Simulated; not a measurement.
At II, 84 electrons, occupied as [Hg] 6p4. All-electron calculation, Dirac Kohn-Sham, PBE, spin-unpolarised, spherical densities, point nucleus; open shells fill j = l - 1/2 first. Program: a radial shooting solver on a logarithmic mesh with Libxc functionals.

Unscreened Slater integrals over Kohn-Sham orbitals (eV). Large and small components are both included.

integral,value
"F0(6p3/2,6p3/2)",9.5141
"F2(6p3/2,6p3/2)",5.1508
"F0(6p3/2,6p1/2)",10.065
"G2(6p3/2,6p1/2)",5.2476
"F0(6p3/2,6s1/2)",10.696
"G1(6p3/2,6s1/2)",6.2306
"F0(6p3/2,5d5/2)",11.800
"F2(6p3/2,5d5/2)",3.5786
"G1(6p3/2,5d5/2)",1.1899
"G3(6p3/2,5d5/2)",1.0607
"F0(6p1/2,6p1/2)",10.763
"F0(6p1/2,6s1/2)",11.590
"G1(6p1/2,6s1/2)",7.7478
"F0(6p1/2,5d5/2)",13.140
"G3(6p1/2,5d5/2)",1.6501
"F0(6s1/2,6s1/2)",12.699
"F0(6s1/2,5d5/2)",15.023
"G2(6s1/2,5d5/2)",3.0187
"F0(5d5/2,5d5/2)",21.545
"F2(5d5/2,5d5/2)",11.337
"F4(5d5/2,5d5/2)",7.6246

Run time: the calculation behind this took 0.24 s of wall time on one thread (processor not recorded).
